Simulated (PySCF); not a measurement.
Precursor series Zr N(CH3)2-Br. Isolated molecules, 0 K electronic values unless said otherwise. One relaxed conformer stands for each flexible species; it need not be the lowest.

Computed with TPSSh-D3(BJ)/def2-TZVP // PBE-D3(BJ)/def2-SVP run with PySCF. 

```json
[
 {"species": "1 of 4 N(CH3)2 replaced by Br ([Zr(N(CH3)2)3(Br)])", "LUMO (eV)": "-0.77", "coordination number": "7", "charge on the central atom (Mulliken) (e)": "1.19", "HOMO–LUMO gap (eV)": "5.05"},
 {"species": "3 of 4 N(CH3)2 replaced by Br", "LUMO (eV)": "-2.69", "coordination number": "5", "charge on the central atom (Mulliken) (e)": "1.26", "HOMO–LUMO gap (eV)": "4.05"},
 {"species": "4 of 4 N(CH3)2 replaced by Br ([Zr(Br)4])", "LUMO (eV)": "-3.32", "coordination number": "4", "charge on the central atom (Mulliken) (e)": "1.28", "HOMO–LUMO gap (eV)": "4.95"}
]
```
